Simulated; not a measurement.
`C[CH2][GeH]([SiH3])[Cl]` + `O=C[TeH]` → `O=C[Te][SiH3]` + `C[CH2][GeH2][Cl]`  (cleavage of the Si–Ge bond)

Gas-phase electronic energies from the program, PBE0-D4/def2-TZVP geometries. CBS: MP2 limit from def2 TZ/QZ plus the TZ coupled-cluster correction, frozen cores. DFT in def2-TZVPP. B3LYP here is the variant with VWN-RPA as its local correlation; programs differ in this. def2 core potentials past Kr. For Ge, Te outer-core shells are correlated without core-valence functions, which leaves a few kJ/mol of doubt a bond. Scalar relativity is left out up to krypton. One conformer a species, not always the lowest.

`C[CH2][GeH]([SiH3])[Cl]`:

Cartesian coordinates in Å:
```
C 0.953 -0.119 1.644
C 0.358 1.073 0.910
Ge -0.976 0.573 -0.431
Si -0.231 -1.011 -2.051
Cl -2.582 -0.430 0.649
H 1.668 0.204 2.404
H 1.479 -0.791 0.963
H 0.176 -0.701 2.146
H 1.132 1.649 0.392
H -0.136 1.758 1.604
H -1.628 1.818 -1.063
H 0.881 -0.427 -2.851
H -1.353 -1.364 -2.956
H 0.258 -2.232 -1.360
```

`O=C[TeH]`:

```xyz
5

O    -0.379   -1.637   -0.802
C    -0.158   -0.707   -0.095
Te    0.259    1.264   -0.828
H    -0.146   -0.767    1.010
H     0.424    1.847    0.715
```

`O=C[Te][SiH3]`:

Z-matrix (Å, degrees):
```
Si
Te 1 2.492
H 1 1.489 2 104.8
H 1 1.483 2 111.3 3 118.8
H 1 1.483 2 111.3 3 -118.8
C 2 2.162 1 92.1 3 0.1
O 6 1.185 2 123.4 1 180.0
H 6 1.108 2 112.4 1 -0.0
```

`C[CH2][GeH2][Cl]`:

Z-matrix (Å, degrees):
```
C
C 1 1.521
H 1 1.093 2 111.6
H 1 1.093 2 111.1 3 -120.0
H 1 1.092 2 111.2 3 120.1
Ge 2 1.949 1 113.2 3 -60.9
H 2 1.095 1 111.3 3 59.6
H 2 1.093 1 111.2 3 178.5
Cl 6 2.168 2 107.3 1 -60.5
H 6 1.538 2 112.6 1 55.5
H 6 1.537 2 113.4 1 -177.4
```

| level | ΔE (kJ/mol) | difference from CCSD(T)/CBS |
| --- | --- | --- |
| r2SCAN-D4 | -39.7 | 2.9 |
| PBE0-D4 | -38.3 | 4.3 |
| B3LYP-D4 | -35.8 | 6.8 |
| ωB97X-V | -38.1 | 4.5 |
| B2PLYP | -41.3 | 1.3 |
| PBE | -37.5 | 5.1 |
| r2SCAN | -40.5 | 2.1 |
| PBE0 | -40.0 | 2.6 |
| B3LYP | -38.2 | 4.4 |
| SCS-MP2/def2-TZVPP | -43.4 | -0.8 |
| CCSD(T)/def2-TZVPP | -37.3 | 5.3 |
| HF/def2-QZVPP | -44.9 | -2.3 |
| MP2/def2-QZVPP | -49.6 | -7.0 |
| HF/CBS(def2) | -45.1 | -2.5 |
| MP2/CBS(def2) | -51.5 | -8.9 |
| CCSD/CBS(def2) | -41.7 | 0.9 |
| CCSD(T)/CBS | -42.6 | 0 |

Largest T1 diagnostic among the species: 0.016.

CCSD(T)/CBS has its own doubt, a few kJ/mol and more with outer-core shells, so smaller differences from it don't rank the levels.

Wall times of runs on species here (5 to 14 atoms): PBE0-D4/def2-TZVPP single point (4 runs), 1.2 to 14 s each on 2 to 4 threads; B3LYP-D4/def2-TZVPP single point (4 runs), 1.7 to 17 s each on 2 to 4 threads; wB97X-V/def2-TZVPP single point (4 runs), 3.7 to 22 s each on 2 to 4 threads; MP2/def2-QZVPP single point (4 runs), 5.5 to 21 s each on 2 to 4 threads, plus one NVIDIA H100 GPU for one of the runs; CCSD(T)/def2-TZVPP single point (4 runs), 4.5 s to 2.5 min each on 2 to 4 threads, plus one NVIDIA H100 GPU for one of the runs; PBE0-D4/def2-TZVP vibrational analysis (2 runs), 34 s to 2.3 min each on 2 to 4 threads. They ran on Arm Neoverse V1 or Arm Neoverse V2 (where recorded). Some hosts and some GPUs were shared, so the times are rough. The program was a development build.
